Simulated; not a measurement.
The numbers below are computed, except where a source is named.
How relativity changes the ionisation of neutral mendelevium ([Rn] 5f13 7s2) to Md+ ([Rn] 5f13 7s1). Spin-unpolarised spherical Kohn-Sham, PBE, point nucleus unless stated (finite: rms radius 5.8921 fm), a radial shooting solver on a logarithmic mesh with Libxc functionals. A level marked "c x" has the speed of light scaled by that factor and shares open shells by 2j + 1; other Dirac levels either fill j = l - 1/2 first or share by 2j + 1.

| level | E(Md) (hartree) | E(Md+) (hartree) | IE (eV) | HOMO | <r> HOMO (bohr) |
|---|---|---|---|---|---|
| non-rel. | -32035.9468 | -32035.7412 | 5.595 | 7s | 4.593 |
| scalar-rel. | -35654.0055 | -35653.7553 | 6.809 | 7s | 3.806 |
| scalar-rel., finite nucleus | -35608.4112 | -35608.1617 | 6.790 | 7s | 3.815 |
| Dirac, 2j+1 shares | -35858.0366 | -35857.7854 | 6.835 | 7s1/2 | 3.802 |
| Dirac, low j first | -35858.0702 | -35857.8191 | 6.833 | 7s1/2 | 3.803 |
| Dirac, 2j+1 shares, finite nucleus | -35811.1428 | -35810.8923 | 6.817 | 7s1/2 | 3.811 |
| Dirac, c x 1.25 | -34163.5123 | -34163.2849 | 6.189 | 7s1/2 | 4.155 |
| Dirac, c x 1.5 | -33423.1017 | -33422.8826 | 5.960 | 7s1/2 | 4.308 |
| Dirac, c x 5 | -32147.5924 | -32147.3858 | 5.622 | 7s1/2 | 4.570 |

NIST Atomic Spectra Database: 6.6 eV (semi-empirical). The relativistic part of the total energy of Md is -3775 hartree (Dirac, 2j+1 shares, finite nucleus), 12 % of the non-relativistic value. Spin polarisation and multiplet splitting of open shells are left out at every level.

Beside tabulated values, note that relativity, absent from the non-relativistic runs, is large for the heavy elements, and spin-unpolarised runs miss the spin-polarisation part of the exchange energy of open shells, and scalar-relativistic runs lack spin-orbit coupling.

Run times: 18 timed runs behind this needed 0.14 to 0.24 s of wall time each (median 0.21 s), on one thread (processor not recorded).
